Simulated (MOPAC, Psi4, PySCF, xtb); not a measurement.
Intermolecular potential of CHF3 ··· BF3 (SMILES FC(F)F and FB(F)F). Monomers: optimised at B3LYP-D3(BJ) (def2-TZVP), held rigid. Orientation: a higher rigid-body minimum at GFN2-xTB. R is the distance of the centres of mass, along which the second monomer moves.

Geometry at R = 3.24 Å (first 5 atoms: monomer A):
```
9

F      1.1821    -0.4740    -0.3460
C     -0.0048     0.0581    -0.0228
F     -0.9717    -0.7222    -0.5254
F     -0.1173     0.0676     1.3127
H     -0.0883     1.0705    -0.4186
F     -2.0155    -3.6176    -0.2718
B     -1.6324    -2.9813     0.8143
F     -2.5014    -2.2748     1.5043
F     -0.3794    -3.0491     1.2095
```

- RKS-B3LYP/6-31G* = restricted B3LYP/6-31G*, spherical d, no counterpoise correction in PySCF
- GFN1-xTB (xtb)
- PM6, restricted, heats of formation (MOPAC)
- SAPT0/jun-cc-pVDZ, frozen core (Psi4)

Interaction energies in kJ/mol; the last columns give the difference from SAPT0:

| R / Å | RKS-B3LYP/6-31G* | GFN1-xTB | PM6 | SAPT0/jun-cc-pVDZ | RKS-B3LYP/6-31G* − SAPT0/jun-cc-pVDZ | GFN1-xTB − SAPT0/jun-cc-pVDZ | PM6 − SAPT0/jun-cc-pVDZ |
|---|---|---|---|---|---|---|---|
| 2.62 | 4.30 | 6.23 | 33.06 | 22.55 | -18.25 | -16.32 | 10.52 |
| 2.82 | -10.04 | -1.71 | 21.24 | 5.39 | -15.43 | -7.09 | 15.86 |
| 3.07 | -15.02 | -4.12 | 10.06 | -3.22 | -11.80 | -0.90 | 13.28 |
| 3.24 | -14.84 | -4.14 | 5.32 | -5.17 | -9.68 | 1.03 | 10.49 |
| 3.45 | -13.08 | -3.70 | 2.01 | -5.62 | -7.46 | 1.91 | 7.63 |
| 3.68 | -10.42 | -3.14 | 0.41 | -5.06 | -5.36 | 1.92 | 5.47 |
| 3.98 | -6.86 | -2.50 | -0.21 | -3.94 | -2.93 | 1.43 | 3.73 |
| 4.22 | -4.46 | -2.08 | -0.27 | -3.11 | -1.35 | 1.03 | 2.84 |
| 4.76 | -1.39 | -1.35 | -0.17 | -1.82 | 0.43 | 0.47 | 1.65 |
| 5.45 | -0.42 | -0.76 | -0.08 | -0.98 | 0.56 | 0.22 | 0.90 |
| 6.41 | -0.19 | -0.36 | -0.03 | -0.48 | 0.29 | 0.11 | 0.44 |
| 7.74 | -0.08 | -0.16 | -0.01 | -0.21 | 0.13 | 0.05 | 0.20 |

RKS-B3LYP/6-31G* is furthest from SAPT0/jun-cc-pVDZ at 2.62 (-18.25 kJ/mol, below); its mean absolute difference over the points is 6.14 kJ/mol.

GFN1-xTB is furthest from SAPT0/jun-cc-pVDZ at 2.62 (-16.32 kJ/mol, below); its mean absolute difference over the points is 2.71 kJ/mol.

PM6 is furthest from SAPT0/jun-cc-pVDZ at 2.82 (15.86 kJ/mol, above); its mean absolute difference over the points is 6.08 kJ/mol.
